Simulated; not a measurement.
`CBCSC` + `C[O][Ga]([OH])[SH]` → `C[O][Ga]([SH])[O]C` + `CBCS`  (substitution at a C–S bond)

Calculated with an electronic-structure code (gas phase, PBE0-D4/def2-TZVP geometries, no zero-point term in ΔE). CCSD(T)/CBS is the MP2 limit (def2-TZVPP, def2-QZVPP) plus CCSD(T) − MP2 in def2-TZVPP, frozen cores. DFT in def2-TZVPP. B3LYP here is the variant with VWN-RPA as its local correlation; programs differ in this. For Ga outer-core shells are correlated without core-valence functions, which leaves a few kJ/mol of doubt a bond. Scalar relativity is left out up to krypton. One conformer a species, not always the lowest. Close contacts that the SMILES don't draw, and that count in the energies: S···B 2.15 Å in `CBCS`.

```json
{"level": "B3LYP-D4", "ΔE (kcal/mol)": "9.7"}
{"level": "B2PLYP", "ΔE (kcal/mol)": "9.9"}
{"level": "B3LYP", "ΔE (kcal/mol)": "10.1"}
{"level": "MP2/def2-QZVPP", "ΔE (kcal/mol)": "10.5"}
```

Task: What does CCSD(T)/CBS give? (An estimate is asked.)

Result: The calculation gave: +10.4 kcal/mol. The listed levels differ from it by -0.7, -0.5, -0.3, 0.1 kcal/mol.

Largest T1 diagnostic among the species: 0.014.

In def2-TZVPP, CCSD(T) changes the Hartree–Fock value by −5.2 kcal/mol (the triples alone add −1.1 kcal/mol) and MP2 changes it by −4.5 kcal/mol. From PBE to PBE0 (25 % exact exchange), in def2-TZVPP and without D4, ΔE moves by +1.2 kcal/mol.

CCSD(T)/CBS has its own doubt, a few kJ/mol and more with outer-core shells, so smaller differences from it don't rank the levels.

Wall-clock times of runs on species here (10 to 14 atoms): PBE0-D4/def2-TZVPP single point (4 runs), 2.7 to 6.5 s each on 2 to 4 threads, plus one NVIDIA H100 GPU for one of the runs; PBE0-D4/def2-TZVP vibrational analysis (2 runs), 3.7 to 3.9 min each on 2 to 4 threads. They ran on AMD EPYC 7R13 or Arm Neoverse V1 (where recorded). Some hosts and some GPUs were shared with other jobs. The program was a development build.
